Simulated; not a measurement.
Results of a calculation; reference values are marked as such.
Dispersion coefficients C6 (hartree bohr^6) between ground-configuration atoms and ions, from the Casimir-Polder integral (3/pi) of alpha_A(iw) alpha_B(iw). Level of theory: scalar-relativistic Kohn-Sham, LB94 model potential, spin-unpolarised, spherical densities, finite nucleus; Fermi nuclear charge, rms radius of each element as measured or else 0.836 A^(1/3) + 0.57 fm (a radial shooting solver on a logarithmic mesh with Libxc functionals). Response by self-consistent Sternheimer equations with the Hartree and adiabatic LDA kernel, the relativistic mass of each level held fixed and spin-orbit coupling left out.

| C6 | Be | B+ | C2+ | N3+ | O4+ | F5+ | Ne6+ | Mg8+ |
|---|---|---|---|---|---|---|---|---|
| Be | 250.1 |  |  |  |  |  |  |  |
| B+ | 81.54 | 28.81 |  |  |  |  |  |  |
| C2+ | 36.37 | 13.47 | 6.483 |  |  |  |  |  |
| N3+ | 19.33 | 7.379 | 3.625 | 2.057 |  |  |  |  |
| O4+ | 11.49 | 4.485 | 2.237 | 1.283 | 0.8069 |  |  |  |
| F5+ | 7.384 | 2.931 | 1.480 | 0.8560 | 0.5420 | 0.3660 |  |  |
| Ne6+ | 5.024 | 2.022 | 1.031 | 0.6007 | 0.3824 | 0.2593 | 0.1845 |  |
| Mg8+ | 2.627 | 1.080 | 0.5595 | 0.3297 | 0.2118 | 0.1447 | 0.1035 | 0.05866 |

Static polarisabilities (bohr^3): Be ([He] 2s2) 42.85, B+ ([He] 2s2) 10.92, C2+ ([He] 2s2) 4.347, N3+ ([He] 2s2) 2.160, O4+ ([He] 2s2) 1.227, F5+ ([He] 2s2) 0.7628, Ne6+ ([He] 2s2) 0.5058, Mg8+ ([He] 2s2) 0.2547. The combination rule 2 Ca Cb / ((alpha_b/alpha_a) Ca + (alpha_a/alpha_b) Cb) gives 0.3261 for Mg8+-N3+, against 0.3297 from the integral.

Run times: 8 timed runs behind this needed 0.14 to 5.5 s of wall time each (median 0.16 s), on one thread (processor not recorded).
